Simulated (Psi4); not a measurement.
H4Cl4Ga2N2, singlet, at a GFN2-xTB geometry (such geometries of metal compounds can be far from the true shape). Base run: Psi4 with HF/def2-SVP.

Psi4 was given this input:
```
memory 2 GB

molecule mol {
0 1
  Ga    1.439201   -0.030956   -0.003874
  Ga   -1.439195    0.030982    0.005532
  N     0.031139    1.449338   -0.014789
  H     0.041397    2.051418   -0.840349
  H     0.047088    2.066957    0.799163
  Cl    2.387569   -0.022362    1.841625
  Cl    2.358146   -0.079854   -1.863294
  N    -0.031081   -1.449090    0.030682
  H    -0.047220   -2.076644   -0.775587
  H    -0.041096   -2.040999    0.863609
  Cl   -2.374240    0.080103    1.857185
  Cl   -2.371520    0.021920   -1.847839
}

set basis def2-svp
set reference rhf

energy('scf')
print_variables()
```

Variants of this job, named by their change:

```tsv
change	basis functions	E (Eh)	dipole (D)	core-seconds (rough)
base	184	-5794.94139	0.03	10
basis = STO-3G	86	-5730.37202	0.04	7
basis = 3-21G	124	-5767.99151	0.04	10
basis = 6-31G	136	-5794.29138	0.03	10
basis = def2-SV(P)	___	___	0.03	10
basis = cc-pVDZ	174	-5795.08574	0.03	30
basis = 6-31G*	184	___	0.03	10
basis = cc-pV(D+d)Z	___	___	0.03	30
basis = 6-311G**	252	-5796.06974	0.03	20
basis = def2-SVPD	256	-5794.97399	0.02	20
basis = aug-pcseg-1	262	-5795.44731	0.02	20
basis = aug-cc-pVDZ	262	-5795.11074	0.02	40
basis = def2-TZVP	___	___	0.02	30
```

Problem. Fill in the missing entries.

Solution. 
- basis = def2-SV(P), basis functions: 172
- basis = def2-SV(P), E (Eh): -5794.91926
- basis = 6-31G*, E (Eh): -5794.48571
- basis = cc-pV(D+d)Z, basis functions: 194
- basis = cc-pV(D+d)Z, E (Eh): -5795.08909
- basis = def2-TZVP, basis functions: 330
- basis = def2-TZVP, E (Eh): -5796.19407

Totals compare only among sets that treat the same electrons; sets with core potentials leave the core out.
